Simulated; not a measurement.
Program: an electronic-structure code.

A structure relaxed at PBE0-D4/def2-TZVP, charge 0, multiplicity 1:

Cartesian coordinates in Å:
```
C -0.957 1.635 1.171
C 0.383 1.121 0.654
C 0.220 0.031 -0.352
C 0.697 -1.218 -0.259
Al 0.351 -2.487 -1.670
H -1.507 0.841 1.682
H -1.582 1.998 0.351
H -0.816 2.458 1.874
H 1.002 0.766 1.482
H 0.924 1.954 0.185
H -0.364 0.312 -1.233
H 1.270 -1.450 0.641
H 0.884 -3.983 -1.614
H -0.503 -1.977 -2.912
```

(1) Give its formula and SMILES.

(2) Point group (tolerance 0.08 Å, 0.16 Å for H)?

(3) Summarise the bond lengths by kind.

Results:

(1) C4H9Al, `CC/C=[CH]/[AlH2]`.

(2) C1.

(3) 3 × C–C 1.340 to 1.525 Å; 7 × C–H 1.092 to 1.098 Å; 1 × Al–C 1.929 Å; 2 × Al–H 1.589 to 1.590 Å.

Wall-clock time of a run on this molecule (14 atoms): PBE0-D4/def2-TZVP relaxation, 31 s. It ran on 4 threads of Arm Neoverse V1. The host was shared with other jobs. The program was a development build.
